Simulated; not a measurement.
Isolated molecules relaxed with PBE0-D4/def2-TZVP; ΔE leaves out vibrations. CCSD(T)/CBS adds triple-zeta CCSD(T) − MP2 to the extrapolated MP2 energy (def2 sets, frozen cores). This one scheme is used for every species. One conformer a species, not always the lowest.

`C[SiH](N)O[SiH3]` + NH₃ → `C[SiH](N)N` + `O[SiH3]`  (ligand exchange at the Si–O bond)

`C[SiH](N)O[SiH3]`:

Cartesian coordinates in Å:
```
C -1.781 1.080 -0.649
Si -0.445 0.489 0.493
N -0.896 -1.002 1.197
O 0.942 0.420 -0.398
Si 2.271 -0.517 -0.541
H -2.706 1.273 -0.102
H -1.476 1.999 -1.154
H -1.989 0.333 -1.420
H -0.188 1.417 1.623
H -0.493 -1.328 2.059
H -1.310 -1.751 0.668
H 2.868 -0.809 0.792
H 1.938 -1.810 -1.198
H 3.266 0.206 -1.371
```

NH₃:

```xyz
4

N     0.212   -0.173    0.069
H     0.468    0.800    0.183
H    -0.074   -0.294   -0.895
H    -0.606   -0.334    0.643
```

`C[SiH](N)N`:

Z-matrix (Å, degrees):
```
C
Si 1 1.868
H 1 1.093 2 111.2
H 1 1.093 2 110.4 3 -120.0
H 1 1.094 2 111.4 3 120.6
N 2 1.714 1 117.3 3 59.8
N 2 1.717 1 105.8 3 -59.0
H 2 1.496 1 108.0 3 175.8
H 6 1.006 2 120.8 1 91.3
H 6 1.007 2 121.8 1 -61.1
H 7 1.007 2 120.3 1 179.7
H 7 1.006 2 120.7 1 -33.2
```

`O[SiH3]`:

Z-matrix (Å, degrees):
```
Si
O 1 1.648
H 1 1.489 2 111.7
H 1 1.489 2 111.7 3 120.9
H 1 1.481 2 105.9 3 -119.6
H 2 0.957 1 117.9 3 -60.5
```

| species | HF/CBS(def2) energy (Eh) |
| --- | --- |
| `C[SiH](N)O[SiH3]` | -750.56464 |
| NH₃ | -56.22485 |
| `C[SiH](N)N` | -440.53449 |
| `O[SiH3]` | -366.22576 |

(1) Work out ΔE.

Largest T1 diagnostic among the species: 0.011.

Answers

(1) ΔE = (-440.53449) + (-366.22576) − (-750.56464) − (-56.22485) = 0.02924 Eh = +18.3 kcal/mol. CCSD(T)/CBS gives +16.8 kcal/mol.

In def2-TZVPP, CCSD(T) changes the Hartree–Fock value by −1.1 kcal/mol (the triples alone add −0.1 kcal/mol) and MP2 changes it by −1.3 kcal/mol. The D4 term adds +1.3 kcal/mol with B3LYP and +0.8 kcal/mol with PBE0; it sums over pairs of atoms, weighted by their polarisabilities, and B3LYP, whose exchange is more repulsive, gets the larger term.

B3LYP here is the variant with VWN-RPA as its local correlation; programs differ in this.

Wall-clock times of runs on species here (4 to 14 atoms): PBE0-D4/def2-TZVPP single point (4 runs), 0.46 to 2.4 s each on 2 to 4 threads, plus one NVIDIA H100 GPU for one of the runs; CCSD(T)/def2-TZVPP single point (4 runs), 1.6 s to 1.7 min each on 2 to 4 threads, plus one NVIDIA H100 GPU for one of the runs; PBE0-D4/def2-TZVP relaxation (4 runs), 2.4 s to 1.7 min each on 2 to 4 threads, plus one NVIDIA H100 GPU for one of the runs; PBE0-D4/def2-TZVP vibrational analysis (3 runs), 7.5 s to 1.8 min each on 2 to 4 threads. They ran on AMD EPYC 7R13 or Arm Neoverse V2 (where recorded). Some hosts and some GPUs were shared, so the times are rough. The program was a development build.
